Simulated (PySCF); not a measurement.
## Identify the compound

An unknown has the formula C5H9OPSi. Its calculated NMR data are:

1H NMR (300 MHz, computed): δ 7.37 (m, 1H), 6.52 (m, 1H), 6.23 (m, 1H), 4.61 (m, 2H), 2.32 (m, 2H), 0.95 (m, 2H).

13C{1H} NMR (computed): δ 158.8, 144.9, 118.3, 112.5, 14.6.

All values are calculated (PySCF 2.14.0 with density-fitted response routines): shielding tensors at PBE0/pcSseg-1 (GIAO), coordinates at the GFN2-xTB level. Averaged over atoms made equivalent by symmetry, fast rotation or ring inversion, non-relativistic, single conformer, in vacuum.

Shifts are taken against calculated references (same method and geometry level): 1H (σref 31.72) and 13C (σref 186.93) against TMS.

Question: Choose the structure that fits.
A. CP([SiH3])c1ccco1
B. C=CO[Si@@H](P)C#CC
C. P[SiH2]Cc1ccco1
D. Cc1coc([SiH2]P)c1
E. CC(=O)C#C[Si@@H](C)P
F. C[P@]1(=O)C=CC=C1[SiH3]

Answer: C. 

1. 5 carbon signals for 5 carbons: no two carbons are equivalent.
2. Carbon types of the structure: 1 × C, 3 × CH, 1 × CH2, leaving 4 H on heteroatoms.
3. δC 158.8: substituted aromatic carbon next to the ring oxygen.
4. δC 144.9: aromatic CH next to the ring oxygen.
5. δC 118.3, 112.5: aromatic CH.
6. δH 6.52, 6.23: hydrogen on an aromatic CH; aromatic region.
7. δH 2.32: hydrogen on an sp3 CH2 bonded to Si, on an aromatic ring; benzylic-type position, deshielded by the ring.

The others: C[P@]1(=O)C=CC=C1[SiH3] would give 5 signals for carbon-bound and other non-exchanging H, not 6; Cc1coc([SiH2]P)c1 would give 5 signals for carbon-bound and other non-exchanging H, not 6; CC(=O)C#C[Si@@H](C)P would give 4 signals for carbon-bound and other non-exchanging H, not 6; C=CO[Si@@H](P)C#CC has carbons computed at 152.3, 116.2, 100.8, 85.2, 5.9, with a different DEPT pattern; CP([SiH3])c1ccco1 would give 5 signals for carbon-bound and other non-exchanging H, not 6.

Splittings by 31P in the carbon and heteronuclear signals aren't shown, as no couplings were computed. Shifts are as computed. Against solution values, carbons near 30 ppm lie about +3 ppm off and those near 130 ppm about +5 ppm. Of 1309 compounds with measured shifts, 239 miss one by over three times the rms of a fit or turn the order of signals round; such compounds aren't used in these exercises. No couplings were computed; multiplicities are counted from neighbouring protons, with m where these are inequivalent, close in shift, in a saturated or five-membered ring or joined by F or P, and br s for small geminal =CH2 splittings.

Run times: 6 timed runs behind this (PBE0/pcSseg-1 NMR shielding; inputs of 17 atoms) needed 26 to 79 s of wall time each (median 61 s), on one thread of various Arm Neoverse processors. The hosts were shared with other jobs.
